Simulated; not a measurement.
**Reading a saddle point**

A first-order saddle point of CH$_{6}$AlNO$_{2}$, closed shell, PBE0-D4/def2-TZVP, with one imaginary mode of 1075i cm⁻¹:

Al1  (1.172, -0.443, 0.875)
N2  (0.170, 0.353, -0.581)
C3  (-1.275, 0.567, -0.554)
O4  (1.703, 1.082, 1.180)
H5  (0.822, 1.143, 0.039)
O6  (1.169, -2.070, 1.306)
H7  (0.509, 0.251, -1.530)
H8  (-1.569, 1.397, -1.201)
H9  (-1.578, 0.820, 0.464)
H10  (-1.826, -0.325, -0.861)
H11  (0.703, -2.775, 0.864)
(Å)

Basis: def2-TZVPP and def2-QZVPP; cores frozen in the correlated methods. Extrapolation: Hartree–Fock as exp(−7.88 √X), correlation as X^−2.97.

Which contacts change along the imaginary mode, and what lies on either side? (Judge from chemistry; the calculation decides.)

Computed: The step is CH₆AlNO₂ ([CH3][NH][Al]([OH])[OH]) → AlHO₂ ([O][Al][OH]) + CH₅N ([CH3][NH2]) (still joined by a long Al–N bond), with the molecules in contact on both sides. Shortening one way: N2–H5; lengthening the same way: Al1–N2, O4–H5.
```
  pair  one side (Å)  saddle (Å)  other side (Å)
 N2–H5          3.25        1.20            1.02
Al1–N2          1.77        1.94            2.02
 O4–H5          0.95        1.44            2.44
```

Which side is lower, and how far does the saddle lie above each? (To be estimated.)

Computed: The side with Al1–N2, O4–H5 short is lower by 1.938 eV; the saddle lies 2.257 eV above it and 0.318 eV above the other (CCSD(T) at an estimated basis limit (MP2 extrapolated from triple and quadruple zeta, plus CCSD(T) − MP2 in triple zeta); electronic energies).

The T1 diagnostic stays at or below 0.019.

Labels in which every atom is bracketed show which atoms are joined, not bond orders.

For scale, one of the runs: CCSD(T)/def2-TZVPP, 250 basis functions, launched by `dft run in.yaml --threads 4 --pin off --events-out ev --progress --plain --max-ram 9574MiB`. Hardware: 4 CPU threads of an Arm Neoverse V1, shared host. Wall time 2.8 min; peak host memory 5.5 GiB.
